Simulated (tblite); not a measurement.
Compound: C3H7O2Si (charge -1).
Z-matrix (Å and degrees, GFN2-xTB geometry), rows numbered from 1:
```
C 
C   1  1.3448
C   2  1.5049  1  121.01
O   2  1.3023  1  122.27  3   179.59
Si  4  1.7609  2  124.52  1   170.72
O   5  1.6791  4   98.36  2  -179.57
H   1  1.0773  2  121.32  3     0.35
H   1  1.0774  2  121.53  3   179.92
H   3  1.0928  2  107.46  1  -131.03
H   3  1.0886  2  111.83  1    -8.32
H   3  1.0900  2  109.65  1   113.51
H   5  1.5376  4   95.86  2    78.25
H   6  0.9607  5  114.96  4   -39.04
```

Computed geometry: GFN2-xTB, gas phase.

Masses are those of the commonest isotopes; rigid-rotor values at the optimised geometry. The values belong to one conformer with, in the numbering `[CH2:1]=[C:2]([CH3:3])[O:4][SiH-:5][OH:6]`, C1–C2–O4–Si5 171°, C2–O4–Si5–O6 180°, O4–Si5–O6–H -39°.

Q: What are A, B and C (cm⁻¹)?

A: Ia = 73.56, Ib = 302.78, Ic = 367.91 u·Å²; 505379 MHz·u·Å²/I gives 6870, 1669 and 1374 MHz, that is A = 0.22917, B = 0.05568, C = 0.04582 cm⁻¹.

Q: What kind of rotor is it?

A: An asymmetric top. Ray's parameter κ = (2B − A − C)/(A − C) = -0.892; −1 is the prolate and +1 the oblate limit.

Q: Is it planar, by Δ = Ic − Ia − Ib?

A: Not planar: Δ = Ic − Ia − Ib = -8.42 u·Å². For a rigid frame Δ = −2 Σ m c², so Σ m c² = 4.21 u·Å² lies off the ab plane: 3.77 from hydrogen and 0.44 from heavier atoms. The atom farthest from that plane is 1.33 Å away.

Q: Give the other two planar moments, Paa and Pbb, and the rms extents of the mass along the axes.

A: Paa = Σ m a² = (Ib + Ic − Ia)/2 = 298.57 and Pbb = Σ m b² = (Ia + Ic − Ib)/2 = 69.35 u·Å². With the mass M = 103.02 u, the rms extents √(P/M) along a, b and c are 1.70, 0.82, 0.20 Å.

Q: Give the coordinates in the principal-axis frame, origin at the centre of mass.

A: The sense of each axis is arbitrary; atoms in the order of the calculation.
| atom | mass (u) | a (Å) | b (Å) | c (Å) |
| --- | --- | --- | --- | --- |
| C1 | 12.000 | -2.397 | 1.042 | 0.044 |
| C2 | 12.000 | -1.380 | 0.165 | -0.012 |
| C3 | 12.000 | -1.635 | -1.318 | -0.043 |
| O4 | 15.995 | -0.135 | 0.545 | -0.048 |
| Si5 | 27.977 | 1.245 | -0.538 | 0.113 |
| O6 | 15.995 | 2.468 | 0.605 | -0.014 |
| H7 | 1.008 | -3.422 | 0.710 | 0.073 |
| H8 | 1.008 | -2.224 | 2.105 | 0.068 |
| H9 | 1.008 | -0.992 | -1.778 | 0.711 |
| H10 | 1.008 | -2.684 | -1.552 | 0.130 |
| H11 | 1.008 | -1.324 | -1.723 | -1.006 |
| H12 | 1.008 | 1.191 | -1.075 | -1.327 |
| H13 | 1.008 | 2.309 | 1.299 | -0.659 |

Its GFN2-xTB frequencies are all real (lowest 90 cm⁻¹). These are rigid-rotor constants of the computed structure; measured ground-state constants (B0) also hold zero-point vibration.

Wall times with 13 atoms in the input: GFN2-xTB harmonic vibrations run, 0.51 s; GFN2-xTB geometry optimisation, 0.71 s. They ran on one thread of Arm Neoverse N1. The times give a sense of scale, and aren't a controlled comparison. The hosts were shared with other jobs, which can slow a run.
